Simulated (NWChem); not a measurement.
|  | SMILES | formula | geometry optimised at |
|---|---|---|---|
| A | O[SiH](O)Cl | SiH3O2Cl | PBE0/def2-SVP |
| B | C[S][GaH2] | CH5GaS | PBE0/def2-SVP |
| C | O[SiH](O)F | SiH3O2F | PBE0/def2-SVP |
| D | O[SiH](O)I | SiH3O2I | PBE0/def2-SVP |

Q: Rank by lowest singlet excitation energy, lowest first, as NWChem gives it at B3LYP/def2-SVPD, TDA; def2 core potentials past Kr. Flexible species stand in one conformer each, which need not be the lowest.

A: B (4.87 eV), D (5.87 eV), A (7.79 eV), C (8.17 eV)
